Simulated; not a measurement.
Consider the redistribution: `OBSCO` + `C/C=C(\F)[SiH3]` → `CB(O)SCO` + `C=C(F)[SiH3]`.

Calculated with an electronic-structure code (gas phase, PBE0-D4/def2-TZVP geometries, no zero-point term in ΔE). CCSD(T)/CBS adds triple-zeta CCSD(T) − MP2 to the extrapolated MP2 energy (def2 sets, frozen cores). Functionals use def2-TZVPP. One conformer a species, not always the lowest.

| level | ΔE (kJ/mol) |
| --- | --- |
| PBE | -30.2 |
| PBE0 | -30.2 |

Problem. What does CCSD(T)/CBS give? (Best estimate.)

Solution. The calculation gave: -33.0 kJ/mol. The listed levels differ from it by 2.8, 2.8 kJ/mol.

Largest T1 diagnostic among the species: 0.013.

In def2-TZVPP, CCSD(T) changes the Hartree–Fock value by −7.1 kJ/mol (the triples alone add −0.8 kJ/mol) and MP2 changes it by −7.2 kJ/mol.

CCSD(T)/CBS has its own doubt, a few kJ/mol and more with outer-core shells, so smaller differences from it don't rank the levels.

Wall-clock times of runs on species here: PBE0-D4/def2-TZVP vibrational analysis (2 runs), 94 s to 2.8 min each. They ran on 2 to 4 threads of Arm Neoverse V2 (where recorded). Some shared hosts; development build.
